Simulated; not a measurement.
**What a proton shuttle does**

CH₅B ([BH2][CH3]) + NH₃ → BNH₄ ([BH2][NH2]) + CH₄ (links in brackets), a four-centre ligand exchange, has a barrier of 184.1 kJ/mol above its start structure and a step energy of -41.4 kJ/mol. One HF is now added to the ring of the saddle, taking the hydrogen and handing on one of its own. Gas-phase electronic energies, without zero-point energy, by CCSD(T) at an estimated basis limit (MP2 extrapolated from triple and quadruple zeta, plus CCSD(T) − MP2 in triple zeta); the program, def2-TZVPP and QZVPP, frozen cores, on PBE0-D4/def2-TZVP structures. Extrapolation: Hartree–Fock as exp(−7.88 √X), correlation as X^−2.97. Each barrier counts from its own start structure, which holds all the molecules, is reached by relaxing down from the saddle and may not be the deepest complex; no counterpoise correction.

(1) What are the barrier and the step energy with the shuttle? (Judge from chemistry; the value comes from the calculation.)

No T1 diagnostic of these runs exceeds 0.012.

For scale, one of the runs: CCSD(T)/def2-TZVPP, 250 basis functions, launched by `dft run in.yaml --threads 4 --pin off --events-out ev --progress --plain --max-ram 9574MiB`. Time: 2.5 min of wall clock on 4 CPU threads of an Intel Xeon; the host was shared. Peak host memory: 5.7 GiB.

Results:

(1) The calculation gives: Barrier 136.2 kJ/mol, 47.9 kJ/mol lower than without; step energy -35.0 kJ/mol, both from the start structure. Counted from all the molecules apart, the saddle lies at 1.0 kJ/mol with the shuttle and at 76.5 kJ/mol without; the start well goes from -107.7 to -135.2 kJ/mol. At the saddle the angle at each passing proton is N–H···C 152° without the shuttle, against N–H···F 153° and F–H···C 159° with it. Bringing in the extra molecule costs entropy, which these electronic energies leave out.
